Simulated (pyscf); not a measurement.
H₃Si–SiH(Cl)–Cl (SMILES [SiH3][SiH](Cl)Cl) -> H₃Si–Cl (SMILES [SiH3]Cl) + :HSi–Cl (SMILES [SiH]Cl) [singlet], a 1,1-elimination (singlet surface; Si–Si, Cl–Si broken, Cl–Si formed). Optimised with ωB97X-D3(BJ)/def2-SVP in PySCF. Correlated levels are frozen-core, on RHF or UHF. ΔMP2 is the change of the MP2 total energy from the triple- to the quadruple-zeta basis. Energies in kcal/mol from the reactant's lowest minimum found.

Small-basis levels: PySCF, no dispersion term, spherical d functions. AM1 to PM7: differences of heats of formation from MOPAC, which are fitted to 298 K values and so differ in kind from electronic energies by zero-point and thermal terms. GFN2-xTB: tblite. Cost: rough CPU time at the saddle relative to B3LYP/6-31G*, from one job on a shared machine.

| level | barrier | reaction energy | cost |
|---|---|---|---|
| HF/6-31G* | ? | +40.9 | 0.1 |
| B3LYP/STO-3G | 58.4 | +59.6 | 0.5 |
| B3LYP/3-21G | ? | +40.1 | 0.8 |
| B3LYP/LANL2DZ | 53.6 | +42.5 | 0.5 |
| B3LYP/6-31G* | 50.3 | +42.7 | 1 |
| M06-2X/6-31G* | 49.9 | +46.1 | 2 |
| GFN2-xTB | 26.9 | +29.6 | – |
| AM1 | 26.9 | +41.1 | – |
| PM3 | 19.0 | +48.0 | – |
| CCSD(T)/def2-TZVPP + ΔMP2(QZVPP) | ? | +47.0 | – |

Task: Fill in the missing entries.

Result: 
- HF/6-31G*, barrier: 63.1
- B3LYP/3-21G, barrier: 48.4
- CCSD(T)/def2-TZVPP + ΔMP2(QZVPP), barrier: 50.1

Against the last row the barrier runs from -31.1 (PM3) to +13.0 kcal/mol (HF/6-31G*); B3LYP/6-31G* and M06-2X/6-31G* happen to lie closest here (each about 0.2 kcal/mol apart). At B3LYP/STO-3G, GFN2-xTB, AM1, PM3 this geometry lies under one side, so the entry may be no barrier of that level: it is a single point on another level's saddle. CCSD(T)/def2-TZVPP + ΔMP2(QZVPP) has limits of its own. On the product side the descent ends in a bound adduct, 9.2 kcal/mol under the separated species and 6.0 kcal/mol under the saddle at ωB97X-D3(BJ)/def2-TZVP. This is the saddle that the search found; another between the same sides may lie lower. The CCSD(T) − MP2 part came from the unnamed code, without density fitting, on the same reference.
